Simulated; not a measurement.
Two structures of CH$_{7}$BOS, singlet, reached by relaxing down either side of one saddle point (PBE0-D4/def2-TZVP). Energies are electronic, without zero-point energy. Basis: def2-TZVPP and def2-QZVPP; cores frozen in the correlated methods. Extrapolation: Hartree–Fock as exp(−7.88 √X), correlation as X^−2.97. First:

B1  (-1.217, -0.259, -0.408)
O2  (-0.572, -0.548, 0.739)
C3  (0.625, -1.293, 0.745)
H4  (-2.232, 0.368, -0.312)
H5  (-0.836, -0.719, -1.452)
H6  (1.392, 1.966, -0.787)
S7  (0.134, 2.353, -1.049)
H8  (1.444, -0.657, 1.092)
H9  (0.520, -2.130, 1.437)
H10  (0.863, -1.673, -0.253)
H11  (-0.121, 2.593, 0.247)
(Å)

Second:

```xyz
11
angstrom
B -0.8393 0.3875 -0.6261
O 0.3110 0.1110 0.5372
C 0.7470 -1.2416 0.7179
H -1.8773 0.3405 -0.0284
H -0.6451 -0.4719 -1.4490
H 1.0342 0.7002 0.2668
S -0.3385 2.0506 -1.3265
H 1.4811 -1.2725 1.5225
H -0.1352 -1.8129 0.9967
H 1.1609 -1.6362 -0.2111
H -0.8988 2.8452 -0.4000
```

(1) Which bonds change from the first to the second?

(2) Give the saddle point's structure and its height above each. (An estimate is asked for; the value comes from the calculation.)

No T1 diagnostic of these runs exceeds 0.013.

Answers

(1) CH₅BO ([BH2][O][CH3]) + H₂S → BH₃S ([BH2][SH]) + CH₄O ([CH3][OH]) (still joined by a long B–O bond); bonds formed: B1–S7, O2–H6; bonds broken: H6–S7; bonds weakened to dative contacts: B1–O2.

(2) By the calculation: 90.7 kJ/mol above the first and 76.3 kJ/mol above the second (CCSD(T) at an estimated basis limit (MP2 extrapolated from triple and quadruple zeta, plus CCSD(T) − MP2 in triple zeta)).
B1  (-0.933, 0.201, -0.460)
O2  (0.074, 0.012, 0.647)
C3  (0.771, -1.217, 0.686)
H4  (-2.028, 0.511, -0.084)
H5  (-0.838, -0.614, -1.339)
H6  (0.615, 1.084, -0.030)
S7  (0.023, 1.876, -1.183)
H8  (1.505, -1.171, 1.492)
H9  (0.073, -2.034, 0.886)
H10  (1.280, -1.420, -0.263)
H11  (-0.542, 2.770, -0.353)
(Å)

Labels in which every atom is bracketed show which atoms are joined, not bond orders.

For scale, one of the runs: CCSD(T)/def2-TZVPP, 233 basis functions, launched by `dft run in.yaml --threads 4 --pin off --events-out ev --progress --plain --max-ram 9574MiB`. The run took 110 s on 4 CPU threads of an Arm Neoverse V1 (shared host), with 4.2 GiB of host memory at its peak.
